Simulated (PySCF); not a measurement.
This PySCF input asks for the NMR shieldings of SMILES CC[B@H-]1[Cl+][Ga@@H-]([CH3])[Cl+]1, C$_{3}$H$_{10}$BCl$_{2}$Ga; the geometry comes from GFN2-xTB.

```python
import basis_set_exchange as bse
import numpy as np
from pyscf import gto, dft
from pyscf.prop import nmr

atoms = """
C    -1.660781    0.792483    0.519379
C    -1.998749   -0.623482    0.049393
B    -0.730937   -1.570504   -0.249230
Cl    0.433103   -0.748933   -1.503362
Ga    2.024050   -0.499061    0.131911
C     2.295235    1.404798    0.752196
Cl    0.404156   -1.660455    1.268706
H    -1.098961    0.762995    1.453735
H    -1.065918    1.314753   -0.231199
H    -2.566854    1.369330    0.690952
H    -2.612019   -0.550651   -0.852015
H    -2.630210   -1.096865    0.805403
H    -0.969243   -2.666601   -0.613065
H     3.135510   -1.549180   -0.201097
H     1.331849    1.880643    0.955270
H     2.810716    2.002040   -0.003518
H     2.892055    1.450719    1.666093
"""
names = dict.fromkeys(["C", "B", "Cl", "Ga", "H"], "pcSseg-1")
basis = {el: gto.basis.parse(bse.get_basis(n, elements=[el], fmt="nwchem")) for el, n in names.items()}
mol = gto.M(atom=atoms, basis=basis, charge=0, verbose=0)
mf = dft.RKS(mol, xc="PBE0")
mf.grids.level = 2
mf.grids.alignment = dft.numint.BLKSIZE   # the property module wants whole blocks of grid points
mf.conv_tol = 1e-9
mf.kernel()

calc = nmr.RKS(mf)   # GIAO
C = mf.mo_coeff
Co = C[:, mf.mo_occ > 0]
resp = mf.gen_response(singlet=True, hermi=2)
def vind(x):   # induced exchange potential for any number of trial vectors
    d = np.einsum("pi,xij,qj->xpq", C, 2 * x.reshape(-1, C.shape[1], Co.shape[1]), Co, optimize=True)
    return np.einsum("xpq,pi,qj->xij", resp(d - d.transpose(0, 2, 1)), C, Co, optimize=True).ravel()
mo1, _ = nmr.rhf.solve_mo1(calc, with_cphf=vind)
sigma = calc.kernel(mo1)
for i, s in enumerate(sigma):   # ppm
    print("%2d %-2s %9.2f" % (i, mol.atom_pure_symbol(i), np.trace(s) / 3))
```

Task: What does it print?

Result: 
```
 0 C     177.33
 1 C     166.07
 2 B      93.80
 3 Cl    916.59
 4 Ga   1403.05
 5 C     184.04
 6 Cl    916.09
 7 H      30.39
 8 H      30.39
 9 H      30.46
10 H      30.83
11 H      30.82
12 H      27.22
13 H      25.94
14 H      30.79
15 H      31.29
16 H      31.28
```

These numbers come from an equivalent density-fitted implementation of the same equations, which agrees with the script to about 0.01 ppm for H and up to a few tenths of a ppm for heavy atoms, so last digits may differ.

Relativistic effects, spin–orbit coupling among them, are left out; they matter for Ga and for the light atoms bonded to it.

Size and cost of the density-fitted run: 207 basis functions, 89 s wall time on 1 thread of an Arm Neoverse N1, shared host; peak memory 0.91 GiB.
